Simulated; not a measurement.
Values are calculated unless marked as measured or tabulated.
Species: the fermium ion Fm64+. Configuration: [Kr] (the NIST ground configuration). Level of theory: scalar-relativistic Kohn-Sham, PBE, spin-unpolarised, spherical densities, point nucleus (a radial shooting solver on a logarithmic mesh with Libxc functionals).

Normalised radial functions P(r) = r R(r), r in bohr:

r	3s	4p
0.001547	0.9313	0.0356
0.001745	0.9834	0.0429
0.001983	1.0378	0.0523
0.002254	1.0895	0.0636
0.002541	1.1341	0.0765
0.002888	1.1756	0.0929
0.003283	1.2085	0.1126
0.003701	1.2288	0.1347
0.004207	1.2363	0.1627
0.004743	1.2267	0.1936
0.00539	1.1948	0.2324
0.006127	1.1364	0.2779
0.006908	1.0537	0.3271
0.007851	0.9316	0.3872
0.008923	0.7710	0.4553
0.01006	0.5833	0.5262
0.01143	0.3430	0.6084
0.013	0.0632	0.6959
0.01465	-0.2300	0.7799
0.01665	-0.5661	0.8673
0.01878	-0.8896	0.9418
0.02134	-1.2235	1.0054
0.02426	-1.5191	1.0425
0.02735	-1.7325	1.0426
0.03108	-1.8587	0.9933
0.03533	-1.8461	0.8808
0.03983	-1.6820	0.7093
0.04527	-1.3284	0.4519
0.05104	-0.8305	0.1451
0.05801	-0.1464	-0.2356
0.06593	0.6433	-0.6396
0.07434	1.4094	-0.9965
0.08449	2.1624	-1.2957
0.09603	2.7525	-1.4455
0.1083	3.0847	-1.3977
0.1231	3.1608	-1.1122
0.1399	2.9553	-0.5898
0.1577	2.5572	0.0653
0.1792	2.0039	0.8396
0.2021	1.4593	1.5149
0.2297	0.9397	2.0481
0.261	0.5392	2.2887
0.2943	0.2852	2.2216
0.3345	0.1259	1.8909
0.3802	0.0474	1.4104
0.4286	0.0161	0.9464
0.4872	0.0042	0.5366
0.5537	0.0009	0.2590
0.6243	0.0002	0.1112
0.7096	0.0000	0.0373
0.8	0.0000	0.0109
0.9093	0.0000	0.0023
1.033	0.0000	0.0004
1.165	0.0000	0.0001
1.324	0.0000	0.0000

3s: eigenvalue -10928.6 eV, 2 radial nodes at r = 0.0133, 0.0595 bohr, <r> = 0.128 bohr, 90 % of the charge inside 0.188 bohr. 4p: eigenvalue -4675.7 eV, 2 radial nodes at r = 0.0537, 0.156 bohr, <r> = 0.271 bohr, 90 % of the charge inside 0.387 bohr.

The run behind this took 0.11 s of wall time on one thread (processor not recorded).
